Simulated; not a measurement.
```yaml
crystal:
  periodic: [false, false, false]
  atoms:
    - {symbol: Se, position_ang: [-1.174960, 1.830324, -1.078846]}
    - {symbol: Si, position_ang: [0.348697, 0.686339, 0.116559]}
    - {symbol: C, position_ang: [0.234383, -1.054782, 0.562356]}
    - {symbol: O, position_ang: [1.118134, -0.614765, -0.550669]}
    - {symbol: H, position_ang: [-1.799541, 0.595128, -1.571409]}
    - {symbol: H, position_ang: [1.167942, 1.669070, 0.854765]}
    - {symbol: H, position_ang: [-0.589951, -1.677447, 0.220034]}
    - {symbol: H, position_ang: [0.787595, -1.490966, 1.391609]}
basis:
  gaussian: {orbitals: def2-TZVPP}
total_charge: 1
magnetization: {spin_polarized: true, initial_magnetization: 1}
hamiltonian: {xc: {name: HF}}
correlation: {method: mp2, frozen_orbitals: {Se: 0}}
scf: {lower_state_search: full}
output: {forces: true}
```

```sh
$ dft run in.yaml --threads 4 --pin off --events-out ev --progress --plain --max-ram 10444MiB
```

Shortened log:

```
Functional definition: HF
Error: "frozen_orbitals" has no count for Si
```

(1) Something in this input is off. What?

Answers

(1) Frozen orbitals are typed for one element alone, and the program wants a count for each. The input was rejected before any iteration.
